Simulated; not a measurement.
Computed with an electronic-structure code on PBE0-D4/def2-TZVP structures; ΔE is electronic, products minus reactants. CCSD(T)/CBS is the MP2 limit (def2-TZVPP, def2-QZVPP) plus CCSD(T) − MP2 in def2-TZVPP, frozen cores. For Se outer-core shells are correlated without core-valence functions, which leaves a few kJ/mol of doubt a bond. Scalar relativity is left out up to krypton. Each species was taken in one conformer, which may not be the lowest.

`C[SiH2][Se]C` + `CCCF` → `CCCCF` + `C[Se][SiH3]`  (formal exchange of groups at a C–Si bond)

```csv
species,CCSD(T)/CBS(def2) energy (Eh)
`C[SiH2][Se]C`,-2770.73796
`CCCF`,-218.16231
`CCCCF`,-257.42327
`C[Se][SiH3]`,-2731.45956
```

Task: Work out ΔE.

Result: ΔE = (-257.42327) + (-2731.45956) − (-2770.73796) − (-218.16231) = 0.01744 Eh = +10.9 kcal/mol.

Task: What do rigid-rotor, harmonic-oscillator terms from PBE0-D4/def2-TZVP frequencies (298.15 K, 1 bar) make of the CCSD(T)/CBS value? (Best estimate.)

Result: Computed: ΔZPE = -0.4 kcal/mol, ΔH = +10.4 kcal/mol, ΔS = -6 J/(mol·K), ΔG = +10.7 kcal/mol.

Largest T1 diagnostic among the species: 0.010.

In def2-TZVPP, CCSD(T) changes the Hartree–Fock value by +1.1 kcal/mol (the triples alone add +0.2 kcal/mol) and MP2 changes it by +1.8 kcal/mol. Leaving LDA and LC-ωPBE aside and taking each functional with its dispersion term where it has one, the values, not all of them listed here, spread over 1.1 kcal/mol, from ωB97X-V to r2SCAN-D4. At CCSD(T), def2-SVP lies −3.5 kcal/mol from the extrapolated value and def2-TZVPP −0.4 kcal/mol.

Wall-clock times of runs on species here (9 to 14 atoms): LC-wPBE/def2-TZVPP single point (2 runs), 1.6 to 3.1 s each on 4 threads; CCSD(T)/def2-SVP single point (4 runs), 1.9 to 10 s each on 2 to 4 threads; PBE0-D4/def2-TZVP relaxation (4 runs), 10 to 36 s each on 2 to 4 threads; PBE0-D4/def2-TZVP vibrational analysis (4 runs), 71 s to 4 min each on 2 to 4 threads. They ran on Arm Neoverse V1 or Intel Xeon Platinum 8175M (where recorded). Some hosts were shared, and the program was a development build.
